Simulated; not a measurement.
The program was given this input:
Input:
```yaml
crystal:
  periodic: [false, false, false]
  atoms:
    - {symbol: Si, position_ang: [-0.03685565, -0.01764442, 0.62704345]}
    - {symbol: F, position_ang: [1.00111955, -0.63280559, -0.44873539]}
    - {symbol: F, position_ang: [-0.94378855, 0.66025247, -0.52666553]}
basis:
  gaussian:
    orbitals: STO-3G
hamiltonian:
  xc: hf
```

Task: What does this run give for the total energy, number of basis functions?

Result: 
```json
{
 "total_energy": "-481.6870 Eh",
 "number_of_basis_functions": "19"
}
```
